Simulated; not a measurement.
Si₆C⁻. The state is a doublet with charge -1. Geometry PBE-D4/def2-SVPD; atoms count from 1.

```
atom    x (Å)    y (Å)    z (Å)
  C1  -0.1731   1.0828   0.6273
 Si2   1.4659   1.7431   0.1703
 Si3  -1.5521   0.4189   1.6228
 Si4   0.8976  -0.5853   1.3344
 Si5  -0.4781  -1.5206  -2.3801
 Si6   0.9537  -0.1171  -1.1841
 Si7  -1.1140  -1.0218  -0.1906
```

Another isomer (doublet) lies 0.03 eV lower at PBE0-D4/def2-TZVPD; other spin states weren't run for this one.

Question: Estimate the Mulliken populations from the PBE0/def2-TZVPD orbitals of the program.

Answer: 
| atom | charge (e) | spin (α − β) |
| --- | --- | --- |
| C1 | 0.17 | 0.15 |
| Si2 | -0.33 | -0.01 |
| Si3 | -0.33 | -0.01 |
| Si4 | -0.29 | 0.22 |
| Si5 | -0.43 | 0.80 |
| Si6 | 0.11 | -0.08 |
| Si7 | 0.11 | -0.08 |
Mulliken values depend strongly on the basis. With diffuse functions, as here, like atoms can get unlike values, and bond orders can come out too low or too high.

Question: Where does the spin sit?

Answer: Summed by element: C 0.15, Si 0.85, of 1 unpaired in all. Largest on single atoms: Si5 0.80, Si4 0.22, C1 0.15.

Question: And the Mayer bond orders between heavy atoms (over 0.3)?

Answer: C1–Si2 0.96 (1.83 Å); C1–Si3 0.96 (1.83 Å); C1–Si4 0.58 (2.10 Å); C1–Si6 0.34 (2.45 Å); C1–Si7 0.34 (2.45 Å); Si2–Si4 0.50 (2.66 Å); Si2–Si6 0.69 (2.36 Å); Si3–Si4 0.50 (2.66 Å); Si3–Si7 0.69 (2.36 Å); Si4–Si6 0.54 (2.56 Å); Si4–Si7 0.54 (2.56 Å); Si5–Si6 0.91 (2.33 Å); Si5–Si7 0.91 (2.33 Å); Si6–Si7 0.65 (2.47 Å).
